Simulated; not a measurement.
Level of theory: the program with PBE0-D3(BJ)/def2-TZVP. In this run the bonds changed from the drawn structure [BH2][GeH]. No frequencies were computed at this level; a stability line speaks of the orbitals, not of the geometry.

Input:
```yaml
crystal:
  periodic: [false, false, false]
  atoms:
    - { symbol: B, position_ang: [-0.623518, 0.036943, 0.102099] }
    - { symbol: Ge, position_ang: [1.256179, -0.385008, 0.823337] }
    - { symbol: H, position_ang: [-1.281829, -0.782653, -0.416031] }
    - { symbol: H, position_ang: [-1.075404, 1.116939, 0.157048] }
    - { symbol: H, position_ang: [1.724573, 0.013779, -0.666453] }
basis:
  gaussian: { orbitals: def2-tzvp }
hamiltonian:
  xc: pbe0
  dispersion: d3bj
relax:
  max_steps: 150
```

Output:

```
Functional definition: PBE0
702 factors; their error is unknown
mean field evaluation 1: about -57229.7903 eV, gradient 3.0e1 eV
mean field evaluation 2: about -57228.2380 eV, gradient 3.7e1 eV
mean field evaluation 4: about -57232.7372 eV, gradient 2.4e0 eV
mean field evaluation 8: about -57233.0147 eV, gradient 2.7e-2 eV
mean field -57233.01474554 eV, -2103.2744979678 hartree, gradient 1.1e-5 eV, S^2 0.000000; 0 other end points of the search recorded, 0 dependent functions left out
reference -57233.01477166 eV, -2103.2744989279 hartree; 20, 20 occupied and 77, 77 virtual orbitals, 702 factors
relax step   1: F+E_penalty+E_count = -57233.07720020 eV  Δ(F+E_penalty+E_count) = +0.000e0 eV  max|allowed force component| = 1.013e0 eV/Å  Δτ_max = 0.0000 Å  (26 SCF iters, accepted)
these checks for a lower state are left out or cut short: starts, cluster_reference, orbital_swaps, neighbouring_geometries, increment
702 factors; their error is unknown
mean field evaluation 16: about -57232.7469 eV, gradient 3.5e0 eV
mean field -57233.03320276 eV, -2103.2751762581 hartree, gradient 1.9e-5 eV, S^2 0.000000; 0 other end points of the search recorded, 0 dependent functions left out
reference -57233.03322864 eV, -2103.2751772092 hartree; 20, 20 occupied and 77, 77 virtual orbitals, 702 factors
relax step   2: F+E_penalty+E_count = -57233.09590558 eV  Δ(F+E_penalty+E_count) = -1.871e-2 eV  max|allowed force component| = 5.287e-1 eV/Å  Δτ_max = 0.0613 Å  (29 SCF iters, accepted)
these checks for a lower state are left out or cut short: starts, cluster_reference, orbital_swaps, neighbouring_geometries, increment
702 factors; their error is unknown
mean field -57233.04864023 eV, -2103.2757435748 hartree, gradient 1.5e-5 eV, S^2 0.000000; 0 other end points of the search recorded, 0 dependent functions left out
reference -57233.04866615 eV, -2103.2757445272 hartree; 20, 20 occupied and 77, 77 virtual orbitals, 702 factors
relax step   3: F+E_penalty+E_count = -57233.11142306 eV  Δ(F+E_penalty+E_count) = -1.552e-2 eV  max|allowed force component| = 5.927e-2 eV/Å  Δτ_max = 0.0367 Å  (28 SCF iters, accepted)
these checks for a lower state are left out or cut short: starts, cluster_reference, orbital_swaps, neighbouring_geometries, increment
702 factors; their error is unknown
mean field evaluation 32: about -57233.0548 eV, gradient 1.4e-1 eV
mean field -57233.05484153 eV, -2103.2759714682 hartree, gradient 1.7e-5 eV, S^2 0.000000; 0 other end points of the search recorded, 0 dependent functions left out
reference -57233.05486733 eV, -2103.2759724163 hartree; 20, 20 occupied and 77, 77 virtual orbitals, 702 factors
relax step   4: F+E_penalty+E_count = -57233.11778864 eV  Δ(F+E_penalty+E_count) = -6.366e-3 eV  max|allowed force component| = 9.986e-2 eV/Å  Δτ_max = 0.0544 Å  (28 SCF iters, accepted)
these checks for a lower state are left out or cut short: starts, cluster_reference, orbital_swaps, neighbouring_geometries, increment
702 factors; their error is unknown
mean field -57233.06396237 eV, -2103.2763066529 hartree, gradient 1.7e-5 eV, S^2 0.000000; 0 other end points of the search recorded, 0 dependent functions left out
reference -57233.06398808 eV, -2103.2763075978 hartree; 20, 20 occupied and 77, 77 virtual orbitals, 702 factors
relax step   5: F+E_penalty+E_count = -57233.12710579 eV  Δ(F+E_penalty+E_count) = -9.317e-3 eV  max|allowed force component| = 1.371e-1 eV/Å  Δτ_max = 0.0641 Å  (28 SCF iters, accepted)
these checks for a lower state are left out or cut short: starts, cluster_reference, orbital_swaps, neighbouring_geometries, increment
702 factors; their error is unknown
mean field -57233.11746010 eV, -2103.2782726585 hartree, gradient 9.9e-6 eV, S^2 0.000000; 0 other end points of the search recorded, 0 dependent functions left out
reference -57233.11748556 eV, -2103.2782735941 hartree; 20, 20 occupied and 77, 77 virtual orbitals, 702 factors
relax step   6: F+E_penalty+E_count = -57233.18114759 eV  Δ(F+E_penalty+E_count) = -5.404e-2 eV  max|allowed force component| = 3.112e-1 eV/Å  Δτ_max = 0.1950 Å  (30 SCF iters, accepted)
these checks for a lower state are left out or cut short: starts, cluster_reference, orbital_swaps, neighbouring_geometries, increment
702 factors; their error is unknown
mean field -57233.20327650 eV, -2103.2814263528 hartree, gradient 2.0e-5 eV, S^2 0.000000; 0 other end points of the search recorded, 0 dependent functions left out
reference -57233.20330154 eV, -2103.2814272731 hartree; 20, 20 occupied and 77, 77 virtual orbitals, 702 factors
relax step   7: F+E_penalty+E_count = -57233.26727013 eV  Δ(F+E_penalty+E_count) = -8.612e-2 eV  max|allowed force component| = 5.044e-1 eV/Å  Δτ_max = 0.1607 Å  (28 SCF iters, accepted)
these checks for a lower state are left out or cut short: starts, cluster_reference, orbital_swaps, neighbouring_geometries, increment
702 factors; their error is unknown
mean field evaluation 64: about -57233.3747 eV, gradient 7.3e-6 eV
mean field -57233.37466713 eV, -2103.2877248424 hartree, gradient 7.3e-6 eV, S^2 0.000000; 0 other end points of the search recorded, 0 dependent functions left out
reference -57233.37469202 eV, -2103.2877257569 hartree; 20, 20 occupied and 77, 77 virtual orbitals, 702 factors
relax step   8: F+E_penalty+E_count = -57233.43869348 eV  Δ(F+E_penalty+E_count) = -1.714e-1 eV  max|allowed force component| = 6.252e-1 eV/Å  Δτ_max = 0.1952 Å  (30 SCF iters, accepted)
these checks for a lower state are left out or cut short: starts, cluster_reference, orbital_swaps, neighbouring_geometries, increment
702 factors; their error is unknown
mean field -57233.46175134 eV, -2103.2909251281 hartree, gradient 1.2e-5 eV, S^2 0.000000; 0 other end points of the search recorded, 0 dependent functions left out
reference -57233.46177688 eV, -2103.2909260666 hartree; 20, 20 occupied and 77, 77 virtual orbitals, 702 factors
relax step   9: F+E_penalty+E_count = -57233.52487539 eV  Δ(F+E_penalty+E_count) = -8.618e-2 eV  max|allowed force component| = 5.495e-1 eV/Å  Δτ_max = 0.1939 Å  (35 SCF iters, accepted)
these checks for a lower state are left out or cut short: starts, cluster_reference, orbital_swaps, neighbouring_geometries, increment
702 factors; their error is unknown
mean field -57233.48115123 eV, -2103.2916380607 hartree, gradient 1.3e-5 eV, S^2 0.000000; 0 other end points of the search recorded, 0 dependent functions left out
reference -57233.48117666 eV, -2103.2916389954 hartree; 20, 20 occupied and 77, 77 virtual orbitals, 702 factors
relax step  10: F+E_penalty+E_count = -57233.54502581 eV  Δ(F+E_penalty+E_count) = -2.015e-2 eV  max|allowed force component| = 7.375e-2 eV/Å  Δτ_max = 0.0512 Å  (29 SCF iters, accepted)
these checks for a lower state are left out or cut short: starts, cluster_reference, orbital_swaps, neighbouring_geometries, increment
702 factors; their error is unknown
mean field -57233.48156496 eV, -2103.2916532653 hartree, gradient 1.3e-5 eV, S^2 0.000000; 0 other end points of the search recorded, 0 dependent functions left out
reference -57233.48159042 eV, -2103.2916542009 hartree; 20, 20 occupied and 77, 77 virtual orbitals, 702 factors
relax step  11: F+E_penalty+E_count = -57233.54542891 eV  Δ(F+E_penalty+E_count) = -4.031e-4 eV  max|allowed force component| = 2.921e-2 eV/Å  Δτ_max = 0.0048 Å  (30 SCF iters, accepted)
these checks for a lower state are left out or cut short: starts, cluster_reference, orbital_swaps, neighbouring_geometries, increment
702 factors; their error is unknown
mean field -57233.48163622 eV, -2103.2916558840 hartree, gradient 1.9e-5 eV, S^2 0.000000; 0 other end points of the search recorded, 0 dependent functions left out
reference -57233.48166170 eV, -2103.2916568202 hartree; 20, 20 occupied and 77, 77 virtual orbitals, 702 factors
relax step  12: F+E_penalty+E_count = -57233.54549612 eV  Δ(F+E_penalty+E_count) = -6.721e-5 eV  max|allowed force component| = 3.211e-3 eV/Å  Δτ_max = 0.0024 Å  (24 SCF iters, accepted)
702 factors; their error is unknown
mean field evaluation 96: about -57212.2869 eV, gradient 7.4e1 eV
mean field -57233.48163622 eV, -2103.2916558840 hartree, gradient 2.2e-5 eV, S^2 0.000000; 1 other end points of the search recorded, 0 dependent functions left out
reference -57233.48166170 eV, -2103.2916568202 hartree; 20, 20 occupied and 77, 77 virtual orbitals, 702 factors
Total energy: -57233.54552159 eV, -2103.2940036280 hartree
Atom 0 at    -0.349376     0.025191     0.042304 Å, force    -0.003211     0.000611    -0.000900 eV/Å
Atom 1 at     1.275308    -0.443557     1.010773 Å, force     0.002194    -0.000646     0.001361 eV/Å
Atom 2 at    -0.990445    -0.828886    -0.510798 Å, force     0.000790    -0.000700    -0.000341 eV/Å
Atom 3 at    -0.775538     1.148943     0.086014 Å, force     0.000931     0.000607     0.000054 eV/Å
Atom 4 at     0.840052     0.098308    -0.628293 Å, force    -0.000705     0.000128    -0.000174 eV/Å
Dipole moment:     0.233026    -0.086531     0.202856 e Å
```

Cost: around 20 core-seconds (rough).
